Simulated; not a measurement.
Species: Cr+. Configuration: [Ne] 3s2 3p5 3d5 4s1 (not the ground configuration). Calculated with a radial shooting solver on a logarithmic mesh with Libxc functionals: non-relativistic Kohn-Sham, r2SCAN, spin-polarised, spherical densities, point nucleus; open shells are filled with parallel spins first; meta-GGA in the generalised Kohn-Sham scheme.

X-ray form factor f0, the Fourier transform of the density (f0(0) = 23):

sin(theta)/lambda (1/angstrom)  f0 (electrons)
0.05                                    22.530
0.1                                     21.304
0.15                                    19.699
0.2                                     18.010
0.25                                    16.376
0.3                                     14.850
0.4                                     12.216
0.5                                     10.208
0.6                                      8.783
0.8                                      7.107
1                                        6.128
1.25                                     5.112
1.5                                      4.158
2                                        2.675

The run behind this took 0.19 s (wall time) on one thread (processor not recorded).
